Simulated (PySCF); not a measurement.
IIn (SMILES [In][I]), singlet, geometry from GFN2-xTB (such geometries of metal compounds can be far from the true shape) (core potentials on I, In); CASSCF(6,7)/def2-SVP (PySCF).

A correct input:

Input for PySCF:
```python
from pyscf import gto, scf, mcscf
import numpy

mol = gto.Mole()
mol.atom = '''
    In   -0.00000000   -0.00000000   -1.44929866
    I     0.00000000    0.00000000    1.33991763
'''
mol.basis = 'def2-svp'
mol.ecp = {'I': 'def2-svp', 'In': 'def2-svp'}
mol.verbose = 4
mol.build()

mf = scf.RHF(mol)
mf.kernel()
mc = mcscf.CASSCF(mf, 7, 6)
mc.fix_spin_(ss=0.0)
mc.kernel()
occ = numpy.linalg.eigvalsh(mc.fcisolver.make_rdm1(mc.ci, mc.ncas, mc.nelecas))[::-1]
ss = mc.fcisolver.spin_square(mc.ci, mc.ncas, mc.nelecas)[0]
print('natural occupations', occ.round(4), ' <S^2>', round(ss, 4))
```

It converges to -485.98505 Eh.

Edit:
```diff
 mf.kernel()
-mc = mcscf.CASSCF(mf, 7, 6)
+mc = mcscf.CASSCF(mf, 53, 6)
 mc.fix_spin_(ss=0.0)
```

Problem. What does the program do after this edit?

Solution. The active space reaches past the basis. The run stops with an error: `AssertionError`.

Edit:
```diff
 mf.kernel()
-mc = mcscf.CASSCF(mf, 7, 6)
+mc = mcscf.CASSCF(mf, 7, 7)
 mc.fix_spin_(ss=0.0)
```

Problem. Predict the outcome of the edited job.

Solution. The active electrons leave an odd number for the core. The run stops with an error: `AssertionError`.

Edit:
```diff
 mc.fix_spin_(ss=0.0)
+mc.max_cycle_macro = 1
 mc.kernel()
```

Problem. What happens when this is run?

Solution. max_cycle_macro is too small. The run doesn't converge: `1-step CASSCF not converged,   1 macro ( 21 JK   4 micro) steps`.
